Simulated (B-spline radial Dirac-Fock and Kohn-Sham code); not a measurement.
## Conversion-electron coefficients: Am, 10.6 keV

Z = 95 (americium), transition energy 10.6 keV. The computed values come from a radial atomic solver: a Dirac-Hartree-Slater potential of the neutral atom with a Latter tail (no hole, which puts coefficients of high multipoles low close above an edge), finite nucleus with surface currents. The K shell is not open to conversion at this energy. Subshells that would emit electrons below 1 keV are left out.

```
subshell  electron energy (keV)        E3        E4        M2        M3        M5
      M1                   4.47    101000  2.32e+06    423000  5.81e+07  8.05e+10
      M2                   4.86  3.48e+07  2.74e+09     15300    808000  5.06e+08
      M3                   5.90  3.39e+07  2.52e+09    297000  7.06e+08  2.63e+13
      M4                   6.50  9.45e+06  1.96e+10      5870  6.21e+06  1.19e+11
      M5                   6.71  1.71e+07  2.45e+10       232  2.16e+07  7.38e+13
      N1                   8.98     65000  4.07e+06    124000  2.09e+07  1.04e+11
      N2                   9.16  1.15e+07  1.45e+09      5010    422000  1.36e+09
      N3                   9.43  1.05e+07  1.10e+09     83500  2.07e+08  1.27e+13
      N4                   9.72  2.97e+06  6.75e+09      1860  2.14e+06  8.13e+10
      N5                   9.77  5.43e+06  8.34e+09      72.0  6.97e+06  2.81e+13
      N6                  10.14     10700  3.94e+07      2.70     24100  3.99e+10
      N7                  10.15      6300  1.05e+08     0.910       725  9.21e+11
   total                         1.34e+08  7.13e+10  1.02e+06  1.10e+09  1.53e+14
```

**Question.** For a pure E3 transition, what fraction of decays emits a photon?

**Answer.** 1/(1 + α) = 7.45e-09 with the total α = 1.34e+08; the total includes the outer subshells that are not listed.
